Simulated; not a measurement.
This geometry of BH3O + CH4O (11 atoms, charge 0, multiplicity 1) is a first-order saddle point.

All numbers below come from RKS revPBE-D4/6-31G*.

```xyz
11
Properties=species:S:1:pos:R:3
B 0.162 0.217 0.367
O -0.720 -0.526 1.478
H -1.555 -0.827 1.063
H 1.333 -0.045 0.516
H -0.339 0.112 -0.732
O -0.226 1.598 1.022
C 0.823 2.279 1.745
H 1.325 1.604 2.463
H 1.568 2.651 1.024
H 0.372 3.130 2.281
H -0.801 0.690 1.680
```

**Question.** Which two structures does it join? (They come from a converged band through this point; their orientation in space is the band's.)

**Answer.** Bonds broken: B1–O2, O6–H11. Bonds formed: B1–O6, O2–H11. BH3O + CH4O becomes CH5BO + H2O.

First end point:

```xyz
11
Properties=species:S:1:pos:R:3
B 0.049 -0.077 0.427
O -0.811 -0.969 1.103
H -1.691 -0.959 0.680
H 1.222 -0.203 0.724
H -0.256 0.360 -0.665
O -0.308 1.531 1.466
C 0.847 2.374 1.694
H 1.714 1.785 2.041
H 1.086 2.828 0.722
H 0.598 3.167 2.421
H -0.512 1.046 2.295
```

Last end point:

```xyz
11
Properties=species:S:1:pos:R:3
B 0.277 0.457 0.274
O -0.967 -0.478 1.810
H -1.456 -1.099 1.231
H 1.290 -0.146 0.558
H -0.448 0.098 -0.631
O 0.107 1.775 0.655
C 0.999 2.364 1.607
H 1.862 1.707 1.822
H 1.363 3.327 1.204
H 0.456 2.563 2.552
H -1.543 0.315 1.825
```

**Question.** How far does it lie above each of them?

**Answer.** 0.44 eV above the first and 0.43 eV above the second. This is the barrier of this one path; another mechanism may lie lower. The orbitals stay closed-shell, which can raise the energy where a bond breaks towards radicals; this wasn't checked here.

The run took 4.4 min on 1 thread of Arm Neoverse V1 (shared host), peak memory 0.12 GiB.
